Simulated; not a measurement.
# Which is lower?

The two ends of one reaction step of CH5BCl3N, closed shell (PBE0-D4/def2-TZVP).

A:

```xyz
11
angstrom
B -0.2509 -1.4242 0.2240
Cl 2.8479 0.7145 -0.6090
Cl -0.8899 -2.0079 -1.3028
Cl 0.4014 -2.5735 1.3857
H 1.7275 0.2156 -0.1980
N -0.2166 -0.0635 0.5280
C -0.8108 1.0278 -0.2208
H 0.0854 0.1808 1.4600
H -1.0313 0.6933 -1.2325
H -0.1217 1.8728 -0.2789
H -1.7410 1.3643 0.2444
```

B:

```
atom    x (Å)    y (Å)    z (Å)
  B1   0.4899  -1.2120  -0.1153
 Cl2   1.6498  -0.8240  -1.4728
 Cl3  -1.0619  -1.9934  -0.6804
 Cl4   1.2881  -2.1341   1.2553
  H5   0.9420   0.5848   0.9371
  N6   0.0793   0.1954   0.5600
  C7  -0.5993   1.1842  -0.3003
  H8  -0.5054  -0.0403   1.3603
  H9   0.0559   1.4162  -1.1367
 H10  -0.8219   2.0859   0.2693
 H11  -1.5166   0.7372  -0.6765
```

Program: an electronic-structure code. Basis: def2-TZVPP. Cores are frozen in the correlated methods. B3LYP uses VWN-RPA correlation.

Question: Which structure is lower at CCSD(T), and by how much? (To be estimated.)

Answer: Computed: B, by 0.628 eV (electronic energy, against the other). By their contacts, A is a complex of CH₄BCl₂N ([CH3][NH][B]([Cl])[Cl]) + HCl and B is CH₅BCl₃N ([CH3][NH2][B]([Cl])([Cl])[Cl]).

All methods give the same order:

```json
{"method": "SPW92", "E(B) − E(A) (eV)": "-0.784"}
{"method": "PBE-D4", "E(B) − E(A) (eV)": "-0.587"}
{"method": "BLYP-D4", "E(B) − E(A) (eV)": "-0.428"}
{"method": "r2SCAN-D4", "E(B) − E(A) (eV)": "-0.632"}
{"method": "B97M-V", "E(B) − E(A) (eV)": "-0.572"}
{"method": "PBE0-D4", "E(B) − E(A) (eV)": "-0.682"}
{"method": "B3LYP-D4", "E(B) − E(A) (eV)": "-0.506"}
{"method": "r2SCAN0-D4", "E(B) − E(A) (eV)": "-0.699"}
{"method": "BHLYP-D4", "E(B) − E(A) (eV)": "-0.599"}
{"method": "CAM-B3LYP-D4", "E(B) − E(A) (eV)": "-0.554"}
{"method": "wB97X-V", "E(B) − E(A) (eV)": "-0.692"}
{"method": "wB97M-V", "E(B) − E(A) (eV)": "-0.672"}
{"method": "B2PLYP", "E(B) − E(A) (eV)": "-0.524"}
{"method": "PBE-QIDH", "E(B) − E(A) (eV)": "-0.747"}
{"method": "RPA on PBE", "E(B) − E(A) (eV)": "-0.579"}
{"method": "HF", "E(B) − E(A) (eV)": "-0.440"}
{"method": "MP2", "E(B) − E(A) (eV)": "-0.719"}
{"method": "CCSD", "E(B) − E(A) (eV)": "-0.606"}
{"method": "CCSD(T)", "E(B) − E(A) (eV)": "-0.628"}
```

The T1 diagnostic stays at or below 0.010.

Labels in which every atom is bracketed show which atoms are joined, not bond orders.

For scale, one of the runs: CCSD(T)/def2-TZVPP, 289 basis functions, launched by `dft run in.yaml --threads 8 --pin off --events-out ev --progress --plain --max-ram 19148MiB`. Hardware: 8 CPU threads of an Arm Neoverse V2, shared host. Wall time 2.9 min; peak host memory 8.8 GiB.
